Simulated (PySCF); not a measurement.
**Computed vibrations of Ra(NC)2**

Ra(NC)2 (singlet). PySCF 2.14.0, RKS PBE, Ra CRENBL with ECP78, N def2-SVP, C def2-SVP; non-relativistic Hamiltonian with scalar-relativistic core potentials where named; density fitting; no spin-orbit coupling. Central differences of gradients.

```xyz
5

Ra    0.0000    0.0000    0.0000
N     0.0000    0.0000    2.6448
C     0.0000    0.0000    3.8388
N     0.0000    0.0000   -2.6448
C     0.0000    0.0000   -3.8388
```

Run from Python with OMP_NUM_THREADS=2. Where DIIS fails, smearing, a level shift and second-order steps follow.
It took 16 s on 2 threads of Arm Neoverse V1, on a shared host.

(1) What are the harmonic wavenumbers and infrared intensities?

(2) Is this a minimum?

## Answers

(1) Modes are labelled in D∞h; negative numbers are unstable modes, those under 60 cm⁻¹ near the noise; a finer grid moves soft modes by up to 10 cm⁻¹.
```
cm⁻¹  km/mol  symmetry
 -92       –        πu
 -92       –        πu
 -35       –        πg
 -35       –        πg
 -17       –        πu
 -17       –        πu
 279   203.8       σu+
 292     0.0       σg+
2066   494.5       σu+
2073     0.0       σg+
```

(2) No: 4 unstable (and 2 more above −25 cm⁻¹, within the noise); the lowest moves the atoms so:
```
Ra  -0.07  0.00  0.00
N    0.70 -0.02  0.00
C   -0.11  0.00  0.00
N    0.70 -0.02  0.00
C   -0.11  0.00  0.00
```
